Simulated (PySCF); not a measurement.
C₂H₄BFO₂, SMILES O[C@@H]1COB1F.

Geometry optimised at PBE0-D3(BJ)/def2-SVP. The structure was generated by enumeration; whether it is a known compound was not checked. The values are those of a single conformer.

Level of theory: TDDFT-ωB97X/def2-SVPD (PySCF).

Vertical excitations. Isolated molecule, no solvent.

Computed excitation energies, oscillator strengths and character:
```tsv
state	energy (eV)	λ (nm)	f	main pairs
S1	6.56	189	0.008	HOMO→LUMO 83 %
S2	7.40	167	0.005	HOMO−1→LUMO 71 %, HOMO−1→LUMO+1 16 %
S3	8.19	151	0.014	HOMO→LUMO+1 50 %, HOMO→LUMO+4 17 %, HOMO→LUMO 9 %
S4	8.54	145	0.014	HOMO−2→LUMO 64 %
S5	8.67	143	0.018	HOMO→LUMO+4 22 %, HOMO→LUMO+3 22 %, HOMO→LUMO+1 16 %, HOMO→LUMO+2 11 %
S6	8.87	140	0.013	HOMO→LUMO+3 27 %, HOMO−1→LUMO+1 19 %, HOMO→LUMO+4 17 %, HOMO−1→LUMO 9 %
S7	8.94	139	0.012	HOMO−1→LUMO+1 33 %, HOMO→LUMO+3 29 %, HOMO−1→LUMO 8 %, HOMO→LUMO+4 7 %
S8	9.21	135	0.060	HOMO→LUMO+2 61 %, HOMO→LUMO+4 10 %
S9	9.28	134	0.003	HOMO−2→LUMO+1 53 %
S10	9.49	131	0.049	HOMO−1→LUMO+4 35 %, HOMO−1→LUMO+2 13 %, HOMO−3→LUMO 12 %, HOMO−1→LUMO+1 8 %
T1	6.05	205	0	HOMO→LUMO 70 %, HOMO→LUMO+1 15 %
T2	6.96	178	0	HOMO−1→LUMO 60 %, HOMO−1→LUMO+1 17 %, HOMO→LUMO 10 %
T3	7.36	168	0	HOMO−2→LUMO 52 %, HOMO−2→LUMO+1 24 %, HOMO−2→LUMO+4 14 %
T4	7.92	156	0	HOMO→LUMO+1 39 %, HOMO→LUMO+4 19 %, HOMO→LUMO 11 %, HOMO−1→LUMO 7 %
```
Triplets are in the Tamm–Dancoff approximation, which puts them higher than full response would, so one can lie above its singlet here.
